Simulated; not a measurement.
PBE against B3LYP (VWN5) for H4O3Si2 (SMILES O[SiH]1O[SiH2]O1), multiplicity 1. Each level is taken at its own relaxed geometries (where no basis is named, def2-TZVP; DFT functionals carry a dispersion term only where D3 is named).

The structure compared is the lowest at B3LYP (VWN5) among those that both levels reach and that pass the checks made (modes over 15 cm⁻¹, clear bonding, no singlet with degenerate open orbitals and, where defined, T1 under 0.022 for singlets or 0.03 for open shells and <S²> within 0.1 of the pure value). Its geometry at B3LYP (VWN5):

```xyz
9

O      1.9955     0.3504     0.6411
Si     0.7283    -0.4345    -0.0105
O     -0.6284    -0.4543     0.9678
Si    -1.4787     0.4395    -0.1715
O     -0.1104     0.4643    -1.1448
H      2.8535    -0.0799     0.6659
H      1.1536    -1.7615    -0.4831
H     -2.6110    -0.2947    -0.7684
H     -1.9024     1.7706     0.3034
```
Charge 0, spin multiplicity 1.

```json
[
 {"quantity": "lost Si–O, Si–H; formed O–H (bonds: 2 H–O, 2 H–Si, 4 O–Si) (C1) above O[SiH]1O[SiH2]O1 (Cs) (kcal/mol)", "PBE": "26.3", "B3LYP (VWN5)": "25.4", "PBE − B3LYP (VWN5)": "+1.0"},
 {"quantity": "mean O–H bond (Å)", "PBE": "0.969", "B3LYP (VWN5)": "0.960", "PBE − B3LYP (VWN5)": "+0.009"},
 {"quantity": "mean O–Si bond (Å)", "PBE": "1.680", "B3LYP (VWN5)": "1.666", "PBE − B3LYP (VWN5)": "+0.013"},
 {"quantity": "mean Si–H bond (Å)", "PBE": "1.489", "B3LYP (VWN5)": "1.474", "PBE − B3LYP (VWN5)": "+0.015"},
 {"quantity": "highest mode (cm⁻¹)", "PBE": "3775", "B3LYP (VWN5)": "3878", "PBE − B3LYP (VWN5)": "-103"},
 {"quantity": "harmonic zero-point energy (kcal/mol)", "PBE": "30.48", "B3LYP (VWN5)": "31.55", "PBE − B3LYP (VWN5)": "-1.08"}
]
```

Energy differences are electronic, without zero-point terms. The ab initio and DFT runs are restricted. Only some starts were tried; other isomers or loose complexes may lie lower. Modes are matched by rank, not by symmetry. 

B3LYP (VWN5) is itself an approximate functional, so these are differences between two approximations. Differences are taken before rounding.
Bonds are judged by distance (1.2 times the sum of covalent radii, 1.32 for bridging hydrogen, 1.5 where pieces are held stiffly; atoms across a flat four-ring of two O, N, S or halogen bridges, and doubly bridged s-block atoms, are not joined).
